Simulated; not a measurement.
Species: Mo4+. Configuration: [Kr] 4d2.

Method: scalar-relativistic Kohn-Sham, PW91, spin-polarised, spherical densities, finite nucleus; open shells are filled with parallel spins first (spin-orbit coupling, left out, can overturn this in heavy ions); Fermi nuclear charge, rms radius 4.4091 fm; computed with a radial shooting solver on a logarithmic mesh with Libxc functionals.

Energy parts (eV):
total: -110098.261
kinetic: 113521.787
electron-nucleus: -263480.595
Hartree: 43200.625
exchange-correlation: -3340.078

Orbitals (lengths in bohr, moments of r in powers of bohr):
| orbital | occ. | eigenvalue (eV) | <r^2> |
|---|---|---|---|
| 1s up | 1 | -19873.74 | 0.001669 |
| 1s down | 1 | -19873.75 | 0.001669 |
| 2s up | 1 | -2849.479 | 0.02785 |
| 2s down | 1 | -2849.183 | 0.02785 |
| 2p up | 3 | -2552.888 | 0.02192 |
| 2p down | 3 | -2552.667 | 0.02192 |
| 3s up | 1 | -525.4359 | 0.2107 |
| 3s down | 1 | -525.2740 | 0.2106 |
| 3p up | 3 | -428.2511 | 0.2157 |
| 3p down | 3 | -428.0691 | 0.2156 |
| 3d up | 5 | -270.1287 | 0.2071 |
| 3d down | 5 | -269.8495 | 0.2069 |
| 4s up | 1 | -112.1104 | 1.338 |
| 4s down | 1 | -110.4871 | 1.330 |
| 4p up | 3 | -85.5340 | 1.623 |
| 4p down | 3 | -83.7659 | 1.615 |
| 4d up | 2 | -47.2056 | 2.666 |
| 4d down | 0 | -45.3541 | 2.696 |

The highest occupied level is 4d up at -47.206 eV. The spin density at the nucleus is -2.049 e/bohr^3 (1s -0.016, 2s -0.514, 3s 0.257, 4s -1.776). For comparison, the ionisation energy in NIST's Atomic Spectra Database is 54.42 eV (semi-empirical). In exact Kohn-Sham theory the highest level is minus the ionisation energy, but local and semilocal functionals leave it too shallow, through self-interaction and a potential that decays too fast; potentials with the right tail come closer. Spin moment in Bohr magnetons: 2. Summed over all electrons, <r^2> = 21.69 bohr^2, which gives a Langevin (diamagnetic) susceptibility term of -17.2 x 10^-6 cm^3/mol.

Time and hardware: the run behind this needed 0.23 s on one thread (processor not recorded).
